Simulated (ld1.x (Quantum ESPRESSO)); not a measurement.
PBE TM dataset for carbon (C), scalar-relativistic all-electron reference.

```json
{
 "Element": "carbon",
 "Generator": "ld1.x (Quantum ESPRESSO) 7.5",
 "Type": "norm-conserving Troullier–Martins (Kleinman–Bylander form)",
 "Functional": "PBE",
 "Relativity": "scalar-relativistic",
 "Frozen core": "[He]",
 "Valence charge": "4",
 "Reference configuration": "2s2 2p2",
 "Partial waves": "2s (bound): rc 1.10 bohr; 2p (bound): rc 3.10 bohr; 3d channel at 0.05 Ry: rc 3.20 bohr",
 "Local potential": "all-electron potential smoothed inside 3.05 bohr (lloc = -1)",
 "Core correction": "a·sin(br)/r model core inside 0.60 bohr"
}
```

All-electron outer shells of the reference configuration (PBE, scalar-relativistic, ld1.x):

```json
{"shell": "1s", "level (eV)": "-273.38", "outermost node (bohr)": "–", "outermost maximum (bohr)": "0.17"}
{"shell": "2s", "level (eV)": "-13.75", "outermost node (bohr)": "0.38", "outermost maximum (bohr)": "1.22"}
{"shell": "2p", "level (eV)": "-5.29", "outermost node (bohr)": "–", "outermost maximum (bohr)": "1.20"}
```

Task: Does the generator finish with these settings?

Result: Yes, a potential is produced and its reference levels are reproduced.

Task: Estimate the cutoffs (Ry, on a coarse ladder) from which the occupation-weighted sum of valence levels, in a spherical-Bessel basis at the reference potential, stays within 10 and 1 mRy of its value at 400 Ry.

Result: 35 Ry and 90 Ry.

Task: What does a ghost test show?

Result: No extra level below or beside the all-electron valence levels (s, p, d, f tested).

Task: Which valence shell sets the plane-wave cutoff?

Result: 2s: its level needs 80 Ry to come within 1 mRy, against 18 Ry for 2p.

Task: Tests: 2s2 2p1; 2s2 2p0; 2s1 2p0; 2s1 2p2; 2s2 2p1.5; 2s2 2p2.3; 2s1 2p3. Which has the largest error in its energy relative to the reference configuration, and how large is it?

Result: 2s1 2p0, with +2428 meV (all-electron minus pseudo) on +83.21 eV.

The calculation behind this took 1.5 s on one thread (processor not recorded).
